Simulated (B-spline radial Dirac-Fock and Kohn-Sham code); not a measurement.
# Core and valence levels of Np³⁹⁺

System: neptunium as Np³⁹⁺ in the configuration [Kr] 4d10 4f8; nuclear rms radius 5.7436 fm (A = 237).

Level of theory: multi-electron Dirac-Fock with separately optimised hole states, Breit and Lamb-shift corrections added in first order; a radial B-spline solver. No correlation. Energies are counted from the vacuum level.

All terms are in eV, carry their sign (relaxation lowers the binding energy) and add up to the binding energy; ⟨r⟩ is the mean radius of the orbital in the initial state.

| subshell | −ε (Koopmans) | relaxation | Gaunt | retardation | self-energy | vacuum polarisation | binding energy | ⟨r⟩ (bohr) |
| --- | --- | --- | --- | --- | --- | --- | --- | --- |
| K | 121035.4 | -82.04 | -551.56 | 53.29 | -356.75 | 90.54 | 120188.9 | 0.013 |
| L1 | 24090.9 | -40.64 | -68.26 | 5.37 | -58.81 | 14.40 | 23943.0 | 0.056 |
| L2 | 23267.2 | -46.35 | -114.64 | 10.95 | -5.51 | 1.76 | 23113.4 | 0.045 |
| L3 | 19221.4 | -40.27 | -72.67 | 17.34 | -5.48 | -0.41 | 19119.9 | 0.055 |
| M1 | 7266.3 | -15.97 | -14.33 | 1.17 | -13.98 | 3.41 | 7226.6 | 0.144 |
| M2 | 6894.1 | -17.36 | -23.59 | 1.89 | -1.72 | 0.47 | 6853.8 | 0.135 |
| M3 | 5942.3 | -14.63 | -14.72 | 3.64 | -1.52 | -0.12 | 5915.0 | 0.154 |
| M4 | 5360.7 | -17.71 | -10.91 | 1.09 | 0.80 | -0.14 | 5333.9 | 0.132 |
| M5 | 5170.0 | -16.78 | -7.88 | 1.19 | 0.32 | -0.13 | 5146.7 | 0.138 |
| N1 | 2885.1 | -3.21 | -4.12 | 0.39 | -4.04 | 0.99 | 2875.1 | 0.306 |
| N2 | 2714.9 | -3.39 | -6.54 | 0.56 | -0.48 | 0.14 | 2705.2 | 0.303 |
| N3 | 2441.5 | -2.61 | -3.98 | 1.06 | -0.44 | -0.03 | 2435.5 | 0.333 |
| N4 | 2170.3 | -2.92 | -2.67 | 0.30 | 0.21 | -0.04 | 2165.2 | 0.325 |
| N5 | 2117.8 | -2.66 | -1.86 | 0.34 | 0.08 | -0.03 | 2113.7 | 0.334 |
| N6,7 | 1777.2 | -3.26 | -0.50 | 0.07 | 0.16 | -0.03 | 1773.7 | 0.314 |

For the deepest level, K (1s), the Breit terms make up -0.415 % of the binding energy, QED -0.221 % and orbital relaxation -0.068 %.

Going to the tabulated ground configuration of the next ion removes an electron from N6,7 (4f), computed at 1773.7 eV. NIST lists 1740 ± 90 eV as the ionisation energy of this species (theoretical), -33.66 eV from the computed value, within the stated uncertainty.
